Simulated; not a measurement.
**One elementary step**

Start structure (BH5O3, singlet), relaxed at PBE0-D4/def2-TZVP:

B1  (-0.454, 0.221, -0.609)
O2  (0.587, 0.981, -0.151)
O3  (-0.743, -0.972, -0.011)
O4  (-1.203, 0.659, -1.664)
H5  (1.599, -0.474, 1.917)
H6  (1.574, -1.086, 2.346)
H7  (0.688, 1.794, -0.651)
H8  (-0.146, -1.167, 0.715)
H9  (-1.901, 0.043, -1.893)
(Å)

The step: BH₃O₃ ([OH][B]([OH])[OH]) + H₂ → BH₃O₂ ([OH][BH][OH]) + H₂O; bonds formed: B1–H6, O2–H5; bonds broken: B1–O2, H5–H6. Program: an electronic-structure code. Basis: def2-TZVPP and def2-QZVPP. Cores are frozen in the correlated methods. Extrapolation: Hartree–Fock as exp(−7.88 √X), correlation as X^−2.97. Energies below are by CCSD(T) at an estimated basis limit (MP2 extrapolated from triple and quadruple zeta, plus CCSD(T) − MP2 in triple zeta).

Task: What are the electronic barrier and the energy of the step, from the start structure to the end structure? (Judge from chemistry; the value comes from the calculation.)

Result: By the calculation: Barrier 2.497 eV; step energy 0.882 eV (uphill); reverse barrier, their difference, 1.615 eV. Barrier and step energy count from the start structure, the reverse barrier from the end structure.

The saddle point: One imaginary mode of 1402i cm⁻¹.
```
 pair  start (Å)  saddle (Å)  end (Å)
B1–H6       3.81        1.42     1.20
O2–H5       2.72        1.20     0.96
B1–O2       1.37        1.59     3.84
H5–H6       0.75        1.07     4.06
```

Zero-point energy (harmonic, PBE0-D4): ZPE is 1.671 eV at the start and 1.708 eV at the saddle, so the barrier goes from 2.497 to 2.534 eV.

No T1 diagnostic of these runs exceeds 0.013.

Labels in which every atom is bracketed show which atoms are joined, not bond orders.

For scale, one of the runs: CCSD(T)/def2-TZVPP, 194 basis functions (an equivalent command: `dft run in.yaml --threads 4`). The run took 43 s on 4 CPU threads (shared host), with 2.4 GiB of host memory at its peak.
